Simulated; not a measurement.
Reactions of CH3BCl2Se (`C[Se]B(Cl)Cl`).

Gas-phase electronic energies from the program, PBE0-D4/def2-TZVP geometries. CCSD(T)/CBS adds triple-zeta CCSD(T) − MP2 to the extrapolated MP2 energy (def2 sets, frozen cores). This one scheme is used for every species. Functionals use def2-TZVPP. B3LYP here is the variant with VWN-RPA as its local correlation; programs differ in this. def2 core potentials past Kr. For Br, Ge, I, Se, Sn outer-core shells are correlated without core-valence functions, which leaves a few kJ/mol of doubt a bond. Scalar relativity is left out up to krypton. One conformer a species, not always the lowest.

| reaction | CCSD(T)/CBS(def2) (eV) |
| --- | --- |
| `C[Se]B(Cl)Cl` + CH₃OH → `COB(Cl)Cl` + `C[SeH]` | -0.62 |
| `C[Se]B(Cl)Cl` + HI → `ClB(Cl)I` + `C[SeH]` | 0.23 |
| `C[Se]B(Cl)Cl` + `[CH3][SnH]([OH])[OH]` → `C[O][SnH]([CH3])[OH]` + `ClB(Cl)[SeH]` | 0.71 |
| `C[Se]B(Cl)Cl` + H₂S → `SB(Cl)Cl` + `C[SeH]` | ? |
| `C[Se]B(Cl)Cl` + `N=C1O[SiH]1O` → `CO[SiH]1OC1=N` + `ClB(Cl)[SeH]` | ? |
| `C[Se]B(Cl)Cl` + HBr → `ClB(Cl)Br` + `C[SeH]` | 0.10 |
| `C[Se]B(Cl)Cl` + `[OH][GeH3]` → `C[Se][GeH2][OH]` + `ClBCl` | ? |
| `C[Se]B(Cl)Cl` + CH₃NH₂ → `C[Se]CN` + `ClBCl` | 1.02 |
| `C[Se]B(Cl)Cl` + `CC=S` → `C[Se]CC=S` + `ClBCl` | 1.03 |
| `C[Se]B(Cl)Cl` + `B1CO1` → `C[Se]B1CO1` + `ClBCl` | 0.09 |

Task: Fill in the missing values. (An estimate is asked.)

Result: Computed: `C[Se]B(Cl)Cl` + H₂S → `SB(Cl)Cl` + `C[SeH]`: +0.07 eV; `C[Se]B(Cl)Cl` + `N=C1O[SiH]1O` → `CO[SiH]1OC1=N` + `ClB(Cl)[SeH]`: +0.60 eV; `C[Se]B(Cl)Cl` + `[OH][GeH3]` → `C[Se][GeH2][OH]` + `ClBCl`: +0.02 eV.

Largest T1 diagnostic: 0.016, for `B1CO1`.

Wall times of runs on species here (2 to 13 atoms): PBE0-D4/def2-TZVPP single point (24 runs), 0.25 to 47 s each on 2 to 4 threads, plus one NVIDIA H100 GPU for one of the runs; PBE0-D4/def2-TZVP vibrational analysis (18 runs), 2.9 s to 3.8 min each on 2 to 4 threads. They ran on various AMD EPYC, Arm Neoverse and Intel Xeon processors (where recorded). Some hosts and some GPUs were shared with other jobs. The program was a development build.
